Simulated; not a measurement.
C2H6ClNSi, SMILES `C[SiH2]C(=N)Cl`. Charge 0, multiplicity 1.

Z-matrix (Å, degrees):
```
C
Si 1 1.858
H 1 1.092 2 110.4
H 1 1.092 2 110.7 3 -120.3
H 1 1.092 2 110.4 3 119.3
C 2 1.897 1 109.4 3 -59.6
H 2 1.485 1 112.7 3 -177.8
H 2 1.485 1 112.7 3 58.6
Cl 6 1.785 2 113.5 1 -179.9
N 6 1.249 2 123.7 1 0.1
H 10 1.020 6 114.3 2 180.0
```

Q: What are the harmonic wavenumbers in cm⁻¹ at PBE0-D4/def2-TZVP (finite differences of forces, unscaled)? (An estimate is asked.)

A: the program gave: 50, 129, 134, 229, 337, 382, 496, 507, 697, 707, 742, 795, 880, 908, 912, 945, 1182, 1280, 1443, 1446, 1735, 2232, 2235, 3059, 3145, 3150, 3476.

Q: Is this a minimum?

A: Yes, all 27 modes are real.

Q: Give the ideal-gas thermochemistry at 298.15 K and 1 bar (rigid rotor, harmonic oscillator; point group Cs, symmetry number 1).

A: Zero-point energy 198.8 kJ/mol; H(298) − E = 220.5 kJ/mol; entropy 356.8 J/(mol·K), of which translation 167.2, rotation 114.9, vibration 74.7; G(298) − E = 114.2 kJ/mol. Modes under 100 cm⁻¹ are hindered rotations or soft bends, so the harmonic entropy is rough.

Q: Rotational constants (cm⁻¹)?

A: 0.2108, 0.05731, 0.04617.

Wall-clock times of runs on this molecule (11 atoms): PBE0-D4/def2-TZVP relaxation, 25 s; PBE0-D4/def2-TZVP vibrational analysis, 2.6 min. They ran on 4 threads of Intel Xeon Platinum 8488C. The hosts were shared, so the times are rough. The program was a development build.
